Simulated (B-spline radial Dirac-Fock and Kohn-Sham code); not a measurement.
## Run log: At

ΔSCF core binding energies without Breit or QED terms, calculated with an atomic code on a B-spline grid. Keys: rel is the Hamiltonian (dirac, or spin-free x2c and nr, where L3 and M5 stand for the whole 2p and 3d shells), method is hf or an exchange,correlation pair (spin-unpolarised, also for the hole states), nuc the nuclear model, radius_factor scales its radius, rmax is the box in bohr, h the logarithmic mesh step, order the B-spline order, points the quadrature points per cell, c_factor scales the speed of light, and damp, ndamp, maxit and tol steer the iteration. The run stops when the commutator error falls below 10·tol·max(1, Z/10), or the numerical noise floor, and the energy has settled to about 1e-8 Ha; the virial ratio is −V/T.

Input (task.json):

```json
{"items": [{"Z": 85, "q": 0, "cfg": [[1, 0, 2], [2, 0, 2], [2, 1, 6], [3, 0, 2], [3, 1, 6], [3, 2, 10], [4, 0, 2], [4, 1, 6], [4, 2, 10], [4, 3, 14], [5, 0, 2], [5, 1, 6], [5, 2, 10], [6, 0, 2], [6, 1, 5]], "A": 210, "rrms": 5.5391, "do": "settings", "holes": ["K", "L3", "M5"],
  "settings": [{"rel": "dirac", "method": "hf", "nuc": "fermi", "radius_factor": 1.0, "rmax": 25.0, "h": 0.3, "order": 8, "points": 10, "c_factor": 1.0, "maxit": 60, "damp": 0.5, "ndamp": 3, "tol": 1e-08}]}]}
```

Command: `python xray2_run.py task.json out`

Ground-state iterations:

```
iter   energy (Ha)        error
   1   -22908.57855400  2.46e+00
   2   -22909.39132106  1.85e-01
   3   -22909.73272721  4.17e-02
   4   -22909.73695991  1.82e-02
   5   -22909.73753535  1.86e-03
   6   -22909.73758353  9.81e-04
   7   -22909.73759476  2.40e-04
   8   -22909.73759614  3.68e-05
   9   -22909.73759619  6.41e-06
  10   -22909.73759620  1.01e-06
  11   -22909.73759620  1.11e-07
```

The ground state converged in 11 iterations, with total energy -22909.73760 Ha, virial ratio 1.84858 and highest orbital energy -9.33 eV. ΔSCF binding energies: K (1s) 96285.3 eV, L3 (2p3/2) 14258.6 eV, M5 (3d5/2) 2793.4 eV.
